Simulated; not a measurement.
`F[Si](Cl)(Cl)Cl` + `C=C[SiH2]Cl` → `Cl[SiH2]/C=C\[Si](Cl)(Cl)Cl` + H–F  (formal exchange of groups at the Si–F bond)

Program: an electronic-structure code. Geometries: PBE0-D4/def2-TZVP. ΔE: electronic, gas phase. CCSD(T)/CBS is the MP2 limit (def2-TZVPP, def2-QZVPP) plus CCSD(T) − MP2 in def2-TZVPP, frozen cores. This one scheme is used for every species. Functionals use def2-TZVPP. Each species was taken in one conformer, which may not be the lowest.

```json
{"level": "PBE-D4", "ΔE (kcal/mol)": "30.2"}
{"level": "revPBE-D4", "ΔE (kcal/mol)": "28.7"}
{"level": "B97M-V", "ΔE (kcal/mol)": "36.7"}
{"level": "CCSD/CBS(def2)", "ΔE (kcal/mol)": "34.4"}
```

Problem. What does CCSD(T)/CBS give? (Estimate.)

Solution. The calculation gave: +32.8 kcal/mol. The listed levels differ from it by -2.6, -4.1, 3.9, 1.6 kcal/mol.

Largest T1 diagnostic among the species: 0.010.

The D4 term adds −5.7 kcal/mol with B3LYP and −3.4 kcal/mol with PBE0; it sums over pairs of atoms, weighted by their polarisabilities, and B3LYP, whose exchange is more repulsive, gets the larger term. From PBE to PBE0 (25 % exact exchange), in def2-TZVPP and without D4, ΔE moves by +0.7 kcal/mol. In def2-TZVPP, CCSD(T) changes the Hartree–Fock value by −9.5 kcal/mol (the triples alone add −1.6 kcal/mol) and MP2 changes it by −10.8 kcal/mol.

B3LYP here is the variant with VWN-RPA as its local correlation; programs differ in this.

CCSD(T)/CBS has its own doubt, a few kJ/mol and more with outer-core shells, so smaller differences from it don't rank the levels.

Wall times of runs on species here (2 to 9 atoms): CCSD(T)/def2-QZVPP single point, 0.75 s on 2 threads; PBE0-D4/def2-TZVP vibrational analysis (3 runs), 1.2 s to 2.8 min each on 2 to 4 threads. The processor was Intel Xeon Platinum 8488C (where recorded). Some hosts were shared, and the program was a development build.
